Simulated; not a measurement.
Results of a calculation; reference values are marked as such.
Lv+, 115 electrons, occupied as [Rn] 5f14 6d10 7s2 7p3 (not the ground configuration).

Code: a radial shooting solver on a logarithmic mesh with Libxc functionals. Model: scalar-relativistic Kohn-Sham, PBEsol, spin-unpolarised, spherical densities, finite nucleus; Fermi nuclear charge, rms radius 6.12 fm (estimated from 0.836 A^(1/3) + 0.57 fm).

Energy parts (hartree):
| part | energy |
|---|---|
| total | -51633.4498 |
| kinetic | 70685.1056 |
| electron-nucleus | -139671.6508 |
| Hartree | 18072.5795 |
| exchange-correlation | -719.4841 |

Orbitals (lengths in bohr, moments of r in powers of bohr; r(90%) holds 90 % of the orbital's charge):
orbital,occ.,eigenvalue (hartree),<r^2>,<r>,r(90%)
1s,2,-7788.586,0.0001234,0.009135,0.0176
2s,2,-1615.405,0.001785,0.03843,0.0611
2p,6,-1180.388,0.001944,0.03966,0.0654
3s,2,-437.2797,0.01172,0.1009,0.149
3p,6,-321.8442,0.01456,0.1118,0.168
3d,10,-257.0017,0.01255,0.1037,0.160
4s,2,-127.6811,0.05228,0.2151,0.308
4p,6,-90.39725,0.06802,0.2447,0.352
4d,10,-65.77900,0.07355,0.2531,0.372
4f,14,-43.62119,0.06584,0.2393,0.363
5s,2,-34.79121,0.1988,0.4216,0.592
5p,6,-22.24939,0.2724,0.4928,0.696
5d,10,-13.14918,0.3459,0.5530,0.794
5f,14,-4.91759,0.4731,0.6400,0.955
6s,2,-7.31689,0.7869,0.8410,1.18
6p,6,-3.76406,1.230,1.050,1.49
6d,10,-1.26251,2.232,1.401,2.05
7s,2,-1.07519,4.187,1.935,2.77
7p,3,-0.44445,8.975,2.820,4.12

The highest occupied level is 7p at -12.094 eV. The electron density at the nucleus is 5.907e+07 e/bohr^3 (large components only). The density falls to 0.001 e/bohr^3 at r = 4.50 bohr. Summed over all electrons, <r^2> = 81.11 bohr^2, which gives a Langevin (diamagnetic) susceptibility term of -64.2 x 10^-6 cm^3/mol.

Timing: the calculation behind this took 0.22 s of wall time on one thread (processor not recorded).
